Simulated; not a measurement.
The numbers below are computed, except where a source is named.
All-electron atom: Ne3+ in [He] 2s2 2p2 3p1 (not the ground configuration). Code: a radial shooting solver on a logarithmic mesh with Libxc functionals. Model: scalar-relativistic Kohn-Sham, PBEsol, spin-polarised, spherical densities, finite nucleus; open shells are filled with parallel spins first; Fermi nuclear charge, rms radius 3.0055 fm.

Radial electron density D(r) = 4 pi r^2 rho(r):

```
   r/bohr * D(r) (the largest magnitude, 11, reaches the edge; | marks zero)
 0.006326 |*
 0.007132 | *
 0.007978 | *
 0.008995 |  *
  0.01006 |  *
  0.01134 |   *
  0.01269 |    *
  0.01431 |     *
    0.016 |      *
  0.01804 |        *
  0.02018 |          *
  0.02275 |            *
  0.02545 |               *
  0.02869 |                  *
  0.03209 |                     *
  0.03618 |                        *
  0.04047 |                            *
  0.04563 |                                 *
  0.05104 |                                     *
  0.05755 |                                         *
  0.06437 |                                             *
  0.07258 |                                                 *
  0.08118 |                                                   *
  0.09153 |                                                     *
   0.1024 |                                                      *
   0.1154 |                                                     *
   0.1291 |                                                   *
   0.1456 |                                               *
   0.1628 |                                           *
   0.1836 |                                     *
   0.2053 |                                *
   0.2315 |                           *
    0.259 |                       *
    0.292 |                    *
   0.3266 |                    *
   0.3682 |                     *
   0.4118 |                      *
   0.4643 |                         *
   0.5194 |                          *
   0.5856 |                           *
    0.655 |                          *
   0.7385 |                        *
    0.826 |                    *
   0.9314 |               *
    1.042 |           *
    1.175 |       *
    1.314 |     *
    1.481 |   *
    1.657 |  *
    1.868 |  *
    2.089 |  *
    2.356 |  *
    2.635 | *
    2.971 |*
    3.323 |*
    3.747 |*
    4.191 *
    4.725 *
    5.285 *
    5.959 *
    6.665 *
```

D(r) has 2 maxima, at r = 0.102, 0.581 bohr, and minima at 0.327 bohr, inside which lie 2.20 electrons.

The run behind this took 0.09 s (wall time) on one thread (processor not recorded).
